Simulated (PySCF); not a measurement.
PySCF job for Cu(NH3)2 (CuH₆N₂), SMILES [NH3]->[Cu+]<-[NH3], charge +1, multiplicity 1, PBE/def2-TZVPD. Geometry optimised at B3LYP-D3(BJ)/def2-SVP. The spin state was assumed, not searched.

```python
import numpy as np
from pyscf import gto, scf, dft, lo
from pyscf.data import radii
from pyscf.prop.polarizability import rks as pol

mol = gto.M(
    atom='''
    Cu   -0.00000000    0.00000000   -0.00000000
    N    -0.00000000    0.00000000    1.93850118
    H    -0.90710449    0.26961252    2.33431585
    H     0.68704355    0.65076927    2.33431584
    H     0.22006096   -0.92038180    2.33431585
    N     0.00000000   -0.00000000   -1.93850118
    H    -0.90710450   -0.26961252   -2.33431584
    H     0.68704354   -0.65076927   -2.33431584
    H     0.22006095    0.92038180   -2.33431585
    ''',
    basis='def2-TZVPD',
    charge=1,
    spin=0,
    symmetry=True,
    max_memory=1600,
    verbose=4,
)
mf = dft.RKS(mol, xc='pbe').density_fit(auxbasis='def2-universal-jkfit')
mf.grids.level = 3
mf.conv_tol = 1e-10
mf.max_cycle = 100
mf.kernel()
mf.analyze()

# [left out here: the lines that compute and print the populations, bond orders and multipoles]
```

Log of the run:

```
PySCF version 2.14.0

[INPUT] verbose = 4
[INPUT] num. atoms = 9
[INPUT] num. electrons = 48
[INPUT] charge = 1
[INPUT] spin (= nelec alpha-beta = 2S) = 0
[INPUT] symmetry True subgroup None
[INPUT] Mole.unit = angstrom
[INPUT] Symbol           X                Y                Z      unit          X                Y                Z       unit  Magmom
[INPUT]  1 Cu     0.000000000000   0.000000000000   0.000000000000 AA    0.000000000000   0.000000000000   0.000000000000 Bohr   0.0
[INPUT]  2 N      0.000000000000   0.000000000000   1.938501180000 AA    0.000000000000   0.000000000000   3.663236322346 Bohr   0.0
[INPUT]  3 H     -0.907104490000   0.269612520000   2.334315850000 AA   -1.714179052463   0.509493822554   4.411217644731 Bohr   0.0
[INPUT]  4 H      0.687043550000   0.650769270000   2.334315840000 AA    1.298324145149   1.229775690583   4.411217625834 Bohr   0.0
[INPUT]  5 H      0.220060960000  -0.920381800000   2.334315850000 AA    0.415854945109  -1.739269532034   4.411217644731 Bohr   0.0
[INPUT]  6 N      0.000000000000   0.000000000000  -1.938501180000 AA    0.000000000000   0.000000000000  -3.663236322346 Bohr   0.0
[INPUT]  7 H     -0.907104500000  -0.269612520000  -2.334315840000 AA   -1.714179071361  -0.509493822554  -4.411217625834 Bohr   0.0
[INPUT]  8 H      0.687043540000  -0.650769270000  -2.334315840000 AA    1.298324126252  -1.229775690583  -4.411217625834 Bohr   0.0
[INPUT]  9 H      0.220060950000   0.920381800000  -2.334315850000 AA    0.415854926212   1.739269532034  -4.411217644731 Bohr   0.0

nuclear repulsion = 183.738726994577
point group symmetry = D3, use subgroup C2
symmetry origin: [3.85658395e-10 0.00000000e+00 3.85658399e-10]
symmetry axis x: [3.99315900e-18 1.00000000e+00 7.55269842e-10]
symmetry axis y: [ 7.37847146e-10 -7.55269842e-10  1.00000000e+00]
symmetry axis z: [ 1.00000000e+00 -3.43588530e-18 -7.37847146e-10]
num. orbitals of irrep A = 90
num. orbitals of irrep B = 86
number of shells = 72
[...]
MO #120 (B #58), energy= 2.15214561007964 occ= 0
MO #121 (B #59), energy= 2.16044298191169 occ= 0
MO #122 (B #60), energy= 2.19368632717088 occ= 0
MO #123 (A #63), energy= 2.19368858223516 occ= 0
MO #124 (A #64), energy= 2.44999714838738 occ= 0
MO #125 (B #61), energy= 2.45000523804164 occ= 0
MO #126 (A #65), energy= 2.45764881905011 occ= 0
MO #127 (B #62), energy= 2.50368313104592 occ= 0
MO #128 (A #66), energy= 2.51703022098785 occ= 0
MO #129 (B #63), energy= 2.53397355630885 occ= 0
MO #130 (A #67), energy= 2.53398191284095 occ= 0
MO #131 (B #64), energy= 2.56756525009511 occ= 0
MO #132 (A #68), energy= 2.90564509936122 occ= 0
MO #133 (B #65), energy= 2.90719893405124 occ= 0
MO #134 (A #69), energy= 3.01149805392412 occ= 0
MO #135 (B #66), energy= 3.01150029350432 occ= 0
MO #136 (B #67), energy= 3.04461762320868 occ= 0
MO #137 (A #70), energy= 3.04461929416564 occ= 0
MO #138 (A #71), energy= 3.2932134905146 occ= 0
MO #139 (A #72), energy= 3.39558034871308 occ= 0
MO #140 (B #68), energy= 3.39558045651797 occ= 0
MO #141 (A #73), energy= 3.63147093143097 occ= 0
MO #142 (B #69), energy= 3.63147145399061 occ= 0
MO #143 (B #70), energy= 3.77043575255901 occ= 0
MO #144 (A #74), energy= 3.8320251464364 occ= 0
MO #145 (B #71), energy= 3.97062803021495 occ= 0
MO #146 (A #75), energy= 3.97062812833907 occ= 0
MO #147 (A #76), energy= 4.00745764796546 occ= 0
MO #148 (B #72), energy= 4.00745773669757 occ= 0
MO #149 (A #77), energy= 4.07116718677624 occ= 0
MO #150 (B #73), energy= 4.07132048963771 occ= 0
MO #151 (A #78), energy= 4.21605779710325 occ= 0
MO #152 (B #74), energy= 4.41831240933677 occ= 0
MO #153 (A #79), energy= 4.41831302632246 occ= 0
MO #154 (B #75), energy= 4.48079566355948 occ= 0
MO #155 (A #80), energy= 4.48079643122395 occ= 0
MO #156 (A #81), energy= 4.57066697446394 occ= 0
MO #157 (B #76), energy= 4.57066925979056 occ= 0
MO #158 (B #77), energy= 4.57595575844853 occ= 0
MO #159 (B #78), energy= 4.62784347998793 occ= 0
MO #160 (A #82), energy= 4.62784450884442 occ= 0
MO #161 (A #83), energy= 4.86555984413344 occ= 0
MO #162 (A #84), energy= 5.07020390136861 occ= 0
MO #163 (B #79), energy= 5.07020543512285 occ= 0
MO #164 (B #80), energy= 5.1145259638259 occ= 0
MO #165 (A #85), energy= 5.11452736938191 occ= 0
MO #166 (B #81), energy= 5.45061179098272 occ= 0
MO #167 (A #86), energy= 5.45559228159476 occ= 0
MO #168 (A #87), energy= 5.46780423360584 occ= 0
MO #169 (B #82), energy= 5.46788614550638 occ= 0
MO #170 (B #83), energy= 5.47578425450066 occ= 0
MO #171 (A #88), energy= 5.47579321204453 occ= 0
MO #172 (B #84), energy= 5.51103534270052 occ= 0
MO #173 (A #89), energy= 5.51103541887999 occ= 0
MO #174 (B #85), energy= 5.70473916234582 occ= 0
MO #175 (B #86), energy= 31.3906958181507 occ= 0
MO #176 (A #90), energy= 31.4465692668345 occ= 0
 ** Mulliken pop on meta-lowdin orthogonal AOs  **
 ** Mulliken pop  **
pop of  0 Cu 1s           1.99999
pop of  0 Cu 2s           1.99973
pop of  0 Cu 3s           1.99929
pop of  0 Cu 4s           0.71549
pop of  0 Cu 5s           0.00571
pop of  0 Cu 6s           0.00092
pop of  0 Cu 2px          1.99996
pop of  0 Cu 2py          1.99996
pop of  0 Cu 2pz          1.99996
pop of  0 Cu 3px          1.99992
pop of  0 Cu 3py          1.99992
pop of  0 Cu 3pz          1.99992
pop of  0 Cu 4px          0.00010
pop of  0 Cu 4py          0.00010
pop of  0 Cu 4pz          0.01294
pop of  0 Cu 5px          0.00026
pop of  0 Cu 5py          0.00026
pop of  0 Cu 5pz          0.00167
pop of  0 Cu 6px          0.00019
pop of  0 Cu 6py          0.00019
pop of  0 Cu 6pz          0.00146
pop of  0 Cu 3dxy         1.99571
pop of  0 Cu 3dyz         1.98680
pop of  0 Cu 3dz^2        1.77412
pop of  0 Cu 3dxz         1.98680
pop of  0 Cu 3dx2-y2      1.99571
pop of  0 Cu 4dxy         0.00112
pop of  0 Cu 4dyz         0.00113
pop of  0 Cu 4dz^2        0.00128
pop of  0 Cu 4dxz         0.00113
pop of  0 Cu 4dx2-y2      0.00112
pop of  0 Cu 5dxy         0.00155
pop of  0 Cu 5dyz         0.00157
pop of  0 Cu 5dz^2        0.00075
pop of  0 Cu 5dxz         0.00157
pop of  0 Cu 5dx2-y2      0.00155
pop of  0 Cu 6dxy         0.00001
pop of  0 Cu 6dyz         0.00084
pop of  0 Cu 6dz^2        0.00228
pop of  0 Cu 6dxz         0.00084
pop of  0 Cu 6dx2-y2      0.00001
pop of  0 Cu 4f-3         0.00000
pop of  0 Cu 4f-2         0.00000
pop of  0 Cu 4f-1         0.00000
pop of  0 Cu 4f+0         0.00001
pop of  0 Cu 4f+1         0.00000
pop of  0 Cu 4f+2         0.00000
pop of  0 Cu 4f+3         0.00000
pop of  1 N 1s            1.99989
pop of  1 N 2s            1.35477
pop of  1 N 3s            0.00254
pop of  1 N 4s            0.00134
pop of  1 N 5s            0.00095
pop of  1 N 6s            0.00053
pop of  1 N 2px           1.28978
pop of  1 N 2py           1.28978
pop of  1 N 2pz           1.61492
pop of  1 N 3px           0.00103
pop of  1 N 3py           0.00103
pop of  1 N 3pz           0.00814
pop of  1 N 4px           0.00027
pop of  1 N 4py           0.00027
pop of  1 N 4pz           0.00053
pop of  1 N 3dxy          0.00070
pop of  1 N 3dyz          0.00191
pop of  1 N 3dz^2         0.00060
pop of  1 N 3dxz          0.00191
pop of  1 N 3dx2-y2       0.00070
pop of  1 N 4dxy          0.00024
pop of  1 N 4dyz          0.00026
pop of  1 N 4dz^2         0.00010
pop of  1 N 4dxz          0.00026
pop of  1 N 4dx2-y2       0.00024
pop of  1 N 5dxy          0.00047
pop of  1 N 5dyz          0.00049
pop of  1 N 5dz^2         0.00055
pop of  1 N 5dxz          0.00049
pop of  1 N 5dx2-y2       0.00047
pop of  1 N 4f-3          0.00048
pop of  1 N 4f-2          0.00006
pop of  1 N 4f-1          0.00003
pop of  1 N 4f+0          0.00063
pop of  1 N 4f+1          0.00003
pop of  1 N 4f+2          0.00006
pop of  1 N 4f+3          0.00035
pop of  2 H 1s            0.71274
pop of  2 H 2s            0.00462
pop of  2 H 3s            0.00416
pop of  2 H 2px           0.00099
pop of  2 H 2py           0.00012
pop of  2 H 2pz           0.00146
pop of  2 H 3px           0.00026
pop of  2 H 3py           0.00053
pop of  2 H 3pz           0.00054
pop of  3 H 1s            0.71274
pop of  3 H 2s            0.00462
pop of  3 H 3s            0.00416
pop of  3 H 2px           0.00058
pop of  3 H 2py           0.00053
pop of  3 H 2pz           0.00146
pop of  3 H 3px           0.00039
pop of  3 H 3py           0.00041
pop of  3 H 3pz           0.00054
pop of  4 H 1s            0.71275
pop of  4 H 2s            0.00462
pop of  4 H 3s            0.00416
pop of  4 H 2px           0.00009
pop of  4 H 2py           0.00102
pop of  4 H 2pz           0.00146
pop of  4 H 3px           0.00054
pop of  4 H 3py           0.00025
pop of  4 H 3pz           0.00054
pop of  5 N 1s            1.99989
pop of  5 N 2s            1.35477
pop of  5 N 3s            0.00254
pop of  5 N 4s            0.00134
pop of  5 N 5s            0.00095
pop of  5 N 6s            0.00053
pop of  5 N 2px           1.28978
pop of  5 N 2py           1.28978
pop of  5 N 2pz           1.61492
pop of  5 N 3px           0.00103
pop of  5 N 3py           0.00103
pop of  5 N 3pz           0.00814
pop of  5 N 4px           0.00027
pop of  5 N 4py           0.00027
pop of  5 N 4pz           0.00053
pop of  5 N 3dxy          0.00070
pop of  5 N 3dyz          0.00191
pop of  5 N 3dz^2         0.00060
pop of  5 N 3dxz          0.00191
pop of  5 N 3dx2-y2       0.00070
pop of  5 N 4dxy          0.00024
pop of  5 N 4dyz          0.00026
pop of  5 N 4dz^2         0.00010
pop of  5 N 4dxz          0.00026
pop of  5 N 4dx2-y2       0.00024
pop of  5 N 5dxy          0.00047
pop of  5 N 5dyz          0.00049
pop of  5 N 5dz^2         0.00055
pop of  5 N 5dxz          0.00049
pop of  5 N 5dx2-y2       0.00047
pop of  5 N 4f-3          0.00048
pop of  5 N 4f-2          0.00006
pop of  5 N 4f-1          0.00003
pop of  5 N 4f+0          0.00063
pop of  5 N 4f+1          0.00003
pop of  5 N 4f+2          0.00006
pop of  5 N 4f+3          0.00035
pop of  6 H 1s            0.71274
pop of  6 H 2s            0.00462
pop of  6 H 3s            0.00416
pop of  6 H 2px           0.00099
pop of  6 H 2py           0.00012
pop of  6 H 2pz           0.00146
pop of  6 H 3px           0.00026
pop of  6 H 3py           0.00053
pop of  6 H 3pz           0.00054
pop of  7 H 1s            0.71274
pop of  7 H 2s            0.00462
pop of  7 H 3s            0.00416
pop of  7 H 2px           0.00058
pop of  7 H 2py           0.00053
pop of  7 H 2pz           0.00146
pop of  7 H 3px           0.00039
pop of  7 H 3py           0.00041
pop of  7 H 3pz           0.00054
pop of  8 H 1s            0.71275
pop of  8 H 2s            0.00462
pop of  8 H 3s            0.00416
pop of  8 H 2px           0.00009
pop of  8 H 2py           0.00102
pop of  8 H 2pz           0.00146
pop of  8 H 3px           0.00054
pop of  8 H 3py           0.00025
pop of  8 H 3pz           0.00054
 [note: PySCF takes these on meta-Lowdin orbitals]
 ** Mulliken atomic charges  **
charge of    0Cu =      0.50618
charge of    1N =     -0.57681
charge of    2H =      0.27457
charge of    3H =      0.27457
charge of    4H =      0.27457
charge of    5N =     -0.57681
charge of    6H =      0.27457
charge of    7H =      0.27457
charge of    8H =      0.27457

WARN: System has nonzero charge 1; the dipole moment is origin-dependent.
Location of origin: [0. 0. 0.]

Dipole moment(X, Y, Z, Debye):  0.00003,  0.00000,  0.00000
Mulliken charges [-0.1398 -0.3485  0.3061  0.3061  0.3062 -0.3485  0.3061  0.3061  0.3062] spin [0. 0. 0. 0. 0. 0. 0. 0. 0.]
lowdin charges [0.519  0.0094 0.077  0.077  0.077  0.0094 0.077  0.077  0.077 ] spin [0. 0. 0. 0. 0. 0. 0. 0. 0.]
meta_lowdin charges [ 0.5062 -0.5768  0.2746  0.2746  0.2746 -0.5768  0.2746  0.2746  0.2746] spin [0. 0. 0. 0. 0. 0. 0. 0. 0.]
IAO charges [ 0.5334 -0.697   0.3101  0.3101  0.3101 -0.697   0.3101  0.3101  0.3101] spin [0. 0. 0. 0. 0. 0. 0. 0. 0.]
bond order Cu1-N2: Mayer 0.685, Wiberg (Lowdin) 0.802
bond order N2-H3: Mayer 0.912, Wiberg (Lowdin) 1.051
bond order N2-H4: Mayer 0.912, Wiberg (Lowdin) 1.051
bond order H3-H4: Mayer 0.028, Wiberg (Lowdin) 0.115
bond order N2-H5: Mayer 0.912, Wiberg (Lowdin) 1.051
bond order H3-H5: Mayer 0.028, Wiberg (Lowdin) 0.115
bond order H4-H5: Mayer 0.028, Wiberg (Lowdin) 0.115
bond order Cu1-N6: Mayer 0.685, Wiberg (Lowdin) 0.802
bond order N6-H7: Mayer 0.912, Wiberg (Lowdin) 1.051
bond order N6-H8: Mayer 0.912, Wiberg (Lowdin) 1.051
bond order H7-H8: Mayer 0.028, Wiberg (Lowdin) 0.115
bond order N6-H9: Mayer 0.912, Wiberg (Lowdin) 1.051
bond order H7-H9: Mayer 0.028, Wiberg (Lowdin) 0.115
bond order H8-H9: Mayer 0.028, Wiberg (Lowdin) 0.115
dipole / D [0. 0. 0.] traceless quadrupole (Buckingham) / D A [[-1.17622e+01  0.00000e+00  0.00000e+00]
 [ 0.00000e+00 -1.17622e+01  1.00000e-04]
 [ 0.00000e+00  1.00000e-04  2.35244e+01]]
ESP charges [ 0.4245 -0.8293  0.3726  0.3737  0.3708 -0.8293  0.3726  0.3737  0.3708]
Isotropic polarizability 39.5302616455
Polarizability anisotropy 12.2416706066
```

Self-consistency was reached.

Cost: very roughly 30 core-seconds.
